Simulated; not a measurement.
Reaction (formal hydrolysis of the Si–O bond): `O=CO[SiH2][NH][AlH2]` + H₂O → `O[SiH2][NH][AlH2]` + `O=CO`

Gas-phase electronic energies from the program, PBE0-D4/def2-TZVP geometries. CCSD(T)/CBS is the MP2 limit (def2-TZVPP, def2-QZVPP) plus CCSD(T) − MP2 in def2-TZVPP, frozen cores. This one scheme is used for every species. DFT in def2-TZVPP. HSE06 is defined as in plane-wave codes. Each species was taken in one conformer, which may not be the lowest.

| level | ΔE (kJ/mol) | difference from CCSD(T)/CBS |
| --- | --- | --- |
| LDA (SPW92) | -5.0 | -8.8 |
| PBE-D4 | -3.5 | -7.3 |
| B97M-V | -4.8 | -8.6 |
| PBE0-D4 | -1.9 | -5.7 |
| CAM-B3LYP-D4 | -1.9 | -5.7 |
| ωB97X-V | -1.1 | -4.9 |
| PBE-QIDH | -1.7 | -5.5 |
| BLYP | -10.7 | -14.5 |
| r2SCANh | -4.2 | -8.0 |
| HSE06 | -6.4 | -10.2 |
| LC-ωPBE | -5.3 | -9.1 |
| HF/def2-TZVPP | -6.0 | -9.8 |
| SCS-MP2/def2-TZVPP | 0.1 | -3.7 |
| CCSD/def2-TZVPP | 0.1 | -3.7 |
| CCSD(T)/def2-TZVPP | 1.5 | -2.3 |
| HF/CBS(def2) | -5.3 | -9.1 |
| CCSD(T)/CBS | 3.8 | 0 |

Largest T1 diagnostic among the species: 0.016.

From BLYP to BHLYP (50 % exact exchange), in def2-TZVPP and without D4, ΔE moves by +5.1 kJ/mol. In def2-TZVPP, CCSD(T) changes the Hartree–Fock value by +7.5 kJ/mol (the triples alone add +1.4 kJ/mol) and MP2 changes it by +7.8 kJ/mol.

CCSD(T)/CBS has its own doubt, a few kJ/mol and more with outer-core shells, so smaller differences from it don't rank the levels.

Wall times of runs on species here (3 to 12 atoms): PBE-D4/def2-TZVPP single point (4 runs), 0.25 to 3.8 s each on 2 to 4 threads; CCSD(T)/def2-QZVPP single point (2 runs), 1.4 s to 8 min each on 2 threads. They ran on various AMD EPYC and Arm Neoverse processors (where recorded). Some hosts were shared, and the program was a development build.
